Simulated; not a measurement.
Start from `FC[S][GaH2]` and change one element to get `FC[S][AlH2]`.

PBE0-D4/def2-TZVP geometries, multiplicity 1. Each molecule was computed in one conformer, which needn't be the lowest. `FC[S][AlH2]` holds a close contact that its SMILES doesn't draw: Al···F 2.00 Å.

Scalar relativity is left out up to krypton.

| property | `FC[S][GaH2]` |
| --- | --- |
| ideal-gas entropy at 298 K and 1 bar (rigid rotor, harmonic PBE0-D4/def2-TZVP) / J/(mol·K) | 339 |
| HOMO energy (ωB97M-V/def2-TZVPP) / eV | -9.88 |
| LUMO energy (PBE/def2-TZVPP) / eV | -2.39 |
| LUMO energy (ωB97M-V/def2-TZVPP) / eV | 0.08 |
| HOMO–LUMO gap (ωB97M-V/def2-TZVPP) / eV | 9.96 |
| size of the dipole moment (B3LYP/def2-TZVPP) / D | 1.57 |

Question: Give the same properties after the change, and the shifts. (Estimate.)

Answer: Computed: 
```tsv
property	`FC[S][AlH2]`	shift
ideal-gas entropy at 298 K and 1 bar (rigid rotor, harmonic PBE0-D4/def2-TZVP) / J/(mol·K)	319	-20
HOMO energy (ωB97M-V/def2-TZVPP) / eV	-9.17	0.71
LUMO energy (PBE/def2-TZVPP) / eV	-1.85	0.54
LUMO energy (ωB97M-V/def2-TZVPP) / eV	0.77	0.69
HOMO–LUMO gap (ωB97M-V/def2-TZVPP) / eV	9.95	-0.01
size of the dipole moment (B3LYP/def2-TZVPP) / D	2.32	0.75
```

Dipoles are sizes alone; their direction can turn. Modes under 60 cm⁻¹, often nearly free rotors, make the harmonic entropy too high.

Positive LUMOs are unbound, so they and the gaps depend on the basis.

B3LYP here is the variant with VWN-RPA as its local correlation; programs differ in this.

Wall-clock times of runs on species here (8 atoms): PBE0-D4/def2-TZVPP single point (2 runs), 1.2 to 1.9 s each; B97M-V/def2-TZVPP single point (2 runs), 3.5 to 6 s each; wB97M-V/def2-TZVPP single point (2 runs), 4.5 to 7 s each; PBE0-D4/def2-TZVP relaxation (2 runs), 13 to 54 s each; PBE0-D4/def2-TZVP vibrational analysis (2 runs), 44 to 73 s each. They ran on 2 to 4 threads of AMD EPYC 9R45 or Arm Neoverse V2. The hosts were shared with other jobs. The program was a development build.
